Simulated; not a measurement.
All-electron atom: No44+ in [Kr] 4d10 4f12. Calculated with a radial shooting solver on a logarithmic mesh with Libxc functionals: Dirac Kohn-Sham, PBE, spin-unpolarised, spherical densities, finite nucleus; open shells fill j = l - 1/2 first; Fermi nuclear charge, rms radius 5.9 fm (estimated from 0.836 A^(1/3) + 0.57 fm).

Spin-orbit splittings of the eigenvalues, e(l+1/2) - e(l-1/2), with zeta = 2 splitting/(2l+1) and mean radii in bohr:

| shell | occ. | splitting (eV) | zeta (eV) | <r> j=l-1/2 | <r> j=l+1/2 |
|---|---|---|---|---|---|
| 2p | 6 | 6493 | 4329 | 0.03802 | 0.04971 |
| 3p | 6 | 1546 | 1030 | 0.1165 | 0.1372 |
| 3d | 10 | 293.2 | 117.3 | 0.1175 | 0.1233 |
| 4p | 6 | 445.1 | 296.8 | 0.2610 | 0.2970 |
| 4d | 10 | 80.74 | 32.30 | 0.2877 | 0.2974 |
| 4f | 12 | 23.90 | 6.830 | 0.2740 | 0.2784 |

The calculation behind this took 0.12 s (wall time) on one thread (processor not recorded).
